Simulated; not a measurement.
Calculated with an electronic-structure code (gas phase, PBE0-D4/def2-TZVP geometries, no zero-point term in ΔE). CCSD(T)/CBS adds triple-zeta CCSD(T) − MP2 to the extrapolated MP2 energy (def2 sets, frozen cores). This one scheme is used for every species. Elements past krypton have def2 core potentials. For W outer-core shells are correlated without core-valence functions, which leaves a few kJ/mol of doubt a bond. Each species was taken in one conformer, which may not be the lowest.

Reaction (ligand exchange at a W–C bond): `[CH3][W](=[O])(=[O])[OH]` + NH₃ → `[NH2][W](=[O])(=[O])[OH]` + CH₄

```csv
species,HF/def2-QZVPP energy (Eh)
`[CH3][W](=[O])(=[O])[OH]`,-331.42719
NH₃,-56.22439
`[NH2][W](=[O])(=[O])[OH]`,-347.46789
CH₄,-40.21664
```

(1) Work out ΔE.

Largest T1 diagnostic among the species: 0.023, so the coupled-cluster value is less sure than usual.

## Answers

(1) ΔE = (-347.46789) + (-40.21664) − (-331.42719) − (-56.22439) = -0.03295 Eh = -20.7 kcal/mol. CCSD(T)/CBS gives -18.9 kcal/mol.

In def2-TZVPP, CCSD(T) changes the Hartree–Fock value by +1.9 kcal/mol (the triples alone add −0.1 kcal/mol) and MP2 changes it by +1.5 kcal/mol. Leaving LDA and LC-ωPBE aside and taking each functional with its dispersion term where it has one, the values, not all of them listed here, spread over 1.6 kcal/mol, from CAM-B3LYP-D4 to HSE06-D4. At CCSD(T), def2-SVP lies −2.0 kcal/mol from the extrapolated value and def2-TZVPP −0.2 kcal/mol.

Wall-clock times of runs on species here (4 to 9 atoms): PBE0-D4/def2-TZVPP single point (4 runs), 0.25 to 2.2 s each; CCSD(T)/def2-TZVPP single point (4 runs), 0.55 s to 3.4 min each. They ran on 2 to 4 threads of AMD EPYC 7R13 or Arm Neoverse V2 (where recorded). Some hosts were shared, and the program was a development build.
